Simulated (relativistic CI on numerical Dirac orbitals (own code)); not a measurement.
**Slater and spin-orbit integrals, Fl⁵⁹⁺**

Computed by Dirac-Coulomb-Breit CI, orbitals from a KLI potential per configuration, model QED (radiative potential, 1s self-energy scaled to tabulated hydrogen-like ionisation energies up to Z = 110 and extrapolated), unscaled Slater integrals (own radial code, finite nucleus).

Slater integrals F^k, G^k are unscaled and averaged over j, outside the closed core [Ar] 3d10; ζ comes from projecting the Hamiltonian with its Breit term on Σ l·s of the shell.

- 4s2 4p6 4d10 4f9: F^2(4f,4f) = 469590, F^4(4f,4f) = 308130, F^6(4f,4f) = 226020, ζ(4f) = 103450 cm⁻¹; <r>(4f) = 0.2268, <r^2>(4f) = 0.05837 (bohr units).
- 4s2 4p6 4d9 4f10: ζ(4d) = 476940, F^2(4f,4f) = 469030, F^4(4f,4f) = 307740, F^6(4f,4f) = 225720, F^2(4d,4f) = 409720, F^4(4d,4f) = 265430, G^1(4d,4f) = 407410, G^3(4d,4f) = 284110, G^5(4d,4f) = 209680, ζ(4f) = 102920 cm⁻¹; <r>(4d) = 0.2449, <r^2>(4d) = 0.06884, <r>(4f) = 0.227, <r^2>(4f) = 0.05849 (bohr units).
- 4s2 4p5 4d10 4f10: ζ(4p) = 4.8431e+06, F^2(4f,4f) = 469130, F^4(4f,4f) = 307810, F^6(4f,4f) = 225770, F^2(4p,4f) = 422980, G^2(4p,4f) = 334860, G^4(4p,4f) = 245370, ζ(4f) = 102740 cm⁻¹; <r>(4p) = 0.237, <r^2>(4p) = 0.06433, <r>(4f) = 0.2269, <r^2>(4f) = 0.05847 (bohr units).

Averages of the first 8 configurations, taken without configuration mixing, which lowers the lowest level and can move excited configurations by several eV; other configurations of the list can lie among them:

```csv
Configuration,Parity,States,Average energy above the lowest level (eV)
4s2 4p6 4d10 4f9,odd,2002,113.0
4s2 4p6 4d9 4f10,even,10010,674.0
4s2 4p5 4d10 4f10,odd,6006,1449.2
4s2 4p6 4d10 4f7 5s2,odd,3432,1288.0
4s 4p6 4d10 4f10,even,2002,2301.8
4p6 4d10 4f11,odd,364,4496.0
4p6 4d10 4f10 5s,even,2002,5077.6
4p6 4d10 4f9 5s2,odd,2002,5677.8
```

The run behind this took 2.4 s of wall time on one thread (processor not recorded).
